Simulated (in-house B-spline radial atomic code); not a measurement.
Ionisation energies along the 22-electron series, configuration 1s2 2s2 2p6 3s2 3p6 3d3/2(4), as differences of self-consistent energies. Dirac energy differences include first-order Breit, QED and recoil terms. NIST's values go from ground level to ground level; the uncertainty of those that are theory runs from under 0.1 % in few-electron ions to several per cent in heavy many-electron ones. Computed with a B-spline radial code for spherical atoms: Dirac-Hartree-Fock, jj configuration that fills j = l - 1/2 first, finite nuclei.

A number in brackets counts the electrons of a j subshell.

| ion | configuration after | ionisation energy (eV) | IE/(q+1)² (eV) | -ε less Coulomb ΔSCF (eV) | Breit and QED recoil part (eV) | tabulated value (eV) | tabulated kind | computed minus tabulated (eV) |
| --- | --- | --- | --- | --- | --- | --- | --- | --- |
| Ac67+ | [Ar] 3d3/2(3) | 7949.6 | 1.7192 | 2.6029 | -9.6075 | 7950 | tabulated theory | 0 |
| Th68+ | [Ar] 3d3/2(3) | ? | ? | ? | ? | ? | tabulated theory | ? |
| Pa69+ | [Ar] 3d3/2(3) | 8411.2 | 1.7166 | 2.6141 | -10.461 | 8410 | tabulated theory | 1 |
| U70+ | [Ar] 3d3/2(3) | 8647.2 | 1.7154 | 2.6197 | -10.907 | 8650 | tabulated theory | -3 |
| Np71+ | [Ar] 3d3/2(3) | 8886.6 | 1.7142 | 2.6253 | -11.366 | 8890 | tabulated theory | -3 |
| Pu72+ | [Ar] 3d3/2(3) | 9129.6 | 1.7132 | 2.631 | -11.838 | 9130 | tabulated theory | 0 |
| Am73+ | [Ar] 3d3/2(3) | 9376.0 | 1.7122 | 2.6367 | -12.324 | 9380 | tabulated theory | -4 |
| Cm74+ | [Ar] 3d3/2(3) | 9626.0 | 1.7113 | 2.6424 | -12.823 | 9630 | tabulated theory | -4 |
| Bk75+ | [Ar] 3d3/2(3) | 9879.4 | 1.7104 | 2.6481 | -13.336 | 9880 | tabulated theory | -1 |
| Cf76+ | [Ar] 3d3/2(3) | 10136.4 | 1.7096 | 2.6539 | -13.863 | 10140 | tabulated theory | -4 |
| Es77+ | [Ar] 3d3/2(3) | 10397.0 | 1.7089 | 2.6597 | -14.405 | 10400 | tabulated theory | -3 |
| Fm78+ | [Ar] 3d3/2(3) | ? | ? | ? | ? | ? | tabulated theory | ? |
| Md79+ | [Ar] 3d3/2(3) | ? | ? | ? | ? | ? | tabulated theory | ? |
| No80+ | [Ar] 3d3/2(3) | 11200.2 | 1.7071 | 2.6771 | -16.119 | 11200 | tabulated theory | 0 |
| Lr81+ | [Ar] 3d3/2(3) | 11475.1 | 1.7066 | 2.683 | -16.72 | 11470 | tabulated theory | 5 |
| Rf82+ | [Ar] 3d3/2(3) | 11753.6 | 1.7061 | 2.6889 | -17.337 | 11750 | tabulated theory | 4 |
| Db83+ | [Ar] 3d3/2(3) | 12035.8 | 1.7058 | 2.6948 | -17.97 | 12040 | tabulated theory | -4 |
| Sg84+ | [Ar] 3d3/2(3) | 12321.6 | 1.7054 | 2.7007 | -18.619 | 12320 | tabulated theory | 2 |
| Bh85+ | [Ar] 3d3/2(3) | 12611.1 | 1.7051 | 2.7066 | -19.285 | 12610 | tabulated theory | 1 |
| Hs86+ | [Ar] 3d3/2(3) | 12904.3 | 1.7049 | 2.7125 | -19.967 | 12910 | tabulated theory | -6 |
| Mt87+ | [Ar] 3d3/2(3) | 13201.2 | 1.7047 | 2.7184 | -20.666 | 13200 | tabulated theory | 1 |
| Ds88+ | [Ar] 3d3/2(3) | 13501.8 | 1.7046 | 2.7244 | -21.382 | 13500 | tabulated theory | 2 |

**Question.** Fill in the row of Th68+.

**Answer.** ionisation energy (eV): 8178.7; IE/(q+1)² (eV): 1.7179; -ε less Coulomb ΔSCF (eV): 2.6085; Breit and QED recoil part (eV): -10.028; tabulated value (eV): 8180; computed minus tabulated (eV): -1.

**Question.** Fill in the row of Fm78+.

**Answer.** ionisation energy (eV): 10661.1; IE/(q+1)² (eV): 1.7082; -ε less Coulomb ΔSCF (eV): 2.6655; Breit and QED recoil part (eV): -14.961; tabulated value (eV): 10660; computed minus tabulated (eV): 1.

**Question.** Fill in the row of Md79+.

**Answer.** ionisation energy (eV): 10928.9; IE/(q+1)² (eV): 1.7076; -ε less Coulomb ΔSCF (eV): 2.6713; Breit and QED recoil part (eV): -15.532; tabulated value (eV): 10930; computed minus tabulated (eV): -1.

Time and hardware: 44 timed runs behind this needed 0.18 to 0.6 s of wall time each (median 0.27 s), on one thread (processor not recorded).
